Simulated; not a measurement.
`B[SiH2]C(=N)O` + `[AlH2][S][SiH3]` → `B[S][AlH2]` + `N=C(O)[SiH2][SiH3]`  (redistribution)

Computed with an electronic-structure code on PBE0-D4/def2-TZVP structures; ΔE is electronic, products minus reactants. CBS: MP2 limit from def2 TZ/QZ plus the TZ coupled-cluster correction, frozen cores. DFT in def2-TZVPP. B3LYP here is the variant with VWN-RPA as its local correlation; programs differ in this. Each species was taken in one conformer, which may not be the lowest.

`B[SiH2]C(=N)O`:

Cartesian coordinates in Å:
```
B 0.477 1.860 0.993
Si -0.707 0.262 0.725
C -0.018 -0.944 -0.574
N 0.457 -2.058 -0.215
O -0.067 -0.447 -1.836
H 0.314 2.568 1.943
H 1.330 2.162 0.213
H -2.010 0.792 0.222
H -0.943 -0.508 1.971
H 0.832 -2.609 -0.993
H 0.335 -1.076 -2.450
```

`[AlH2][S][SiH3]`:

```xyz
8

Al    0.192    1.541    1.008
S    -1.247    0.694   -0.394
Si   -0.237   -1.148   -0.810
H     1.489    0.703    1.350
H    -0.141    2.960    1.614
H    -1.087   -1.888   -1.775
H    -0.067   -1.958    0.422
H     1.097   -0.905   -1.414
```

`B[S][AlH2]`:

Z-matrix (Å, degrees):
```
B
S 1 1.787
H 1 1.193 2 117.2
H 1 1.194 2 121.5 3 180.0
Al 2 2.205 1 99.5 3 180.0
H 5 1.580 2 116.4 1 180.0
H 5 1.578 2 119.3 1 0.0
```

`N=C(O)[SiH2][SiH3]`:

Z-matrix (Å, degrees):
```
Si
Si 1 2.340
C 1 1.904 2 109.9
H 1 1.487 2 110.7 3 -120.5
H 1 1.487 2 111.6 3 117.4
H 2 1.485 1 110.0 3 65.1
H 2 1.488 1 109.8 3 -174.8
H 2 1.487 1 109.6 3 -55.2
O 3 1.348 1 112.4 2 -59.5
N 3 1.264 1 128.2 2 119.2
H 9 0.970 3 106.6 1 179.5
H 10 1.015 3 111.9 1 1.4
```

```json
{"level": "PBE0-D4", "ΔE (eV)": "-0.72"}
{"level": "PBE", "ΔE (eV)": "-0.76"}
{"level": "B3LYP", "ΔE (eV)": "-0.67"}
{"level": "HF/def2-TZVPP", "ΔE (eV)": "-0.50"}
{"level": "MP2/def2-TZVPP", "ΔE (eV)": "-0.66"}
{"level": "SCS-MP2/def2-TZVPP", "ΔE (eV)": "-0.62"}
{"level": "SCS-MP2/def2-QZVPP", "ΔE (eV)": "-0.61"}
{"level": "HF/CBS(def2)", "ΔE (eV)": "-0.50"}
```

What does CCSD(T)/CBS give? (Estimate.)

The program gave: -0.64 eV. The listed levels differ from it by -0.08, -0.12, -0.03, 0.14, -0.02, 0.02, 0.03, 0.14 eV.

Largest T1 diagnostic among the species: 0.015.

From PBE to PBE0 (25 % exact exchange), in def2-TZVPP and without D4, ΔE moves by +0.05 eV. In def2-TZVPP, CCSD(T) changes the Hartree–Fock value by −0.16 eV (the triples alone add −0.04 eV) and MP2 changes it by −0.16 eV.

CCSD(T)/CBS has its own doubt, a few kJ/mol and more with outer-core shells, so smaller differences from it don't rank the levels.

Wall-clock times of runs on species here (7 to 12 atoms): PBE0-D4/def2-TZVPP single point (4 runs), 2.1 to 3.4 s each on 2 to 4 threads; MP2/def2-QZVPP single point (4 runs), 9.5 to 26 s each on 2 to 4 threads; PBE0-D4/def2-TZVP relaxation (4 runs), 15 to 51 s each on 2 to 4 threads; PBE0-D4/def2-TZVP vibrational analysis (2 runs), 59 to 71 s each on 2 threads; CCSD(T)/def2-TZVPP single point (4 runs), 16 s to 3.3 min each on 2 to 4 threads. They ran on various Arm Neoverse and Intel Xeon processors. The hosts were shared, so the times are rough. The program was a development build.
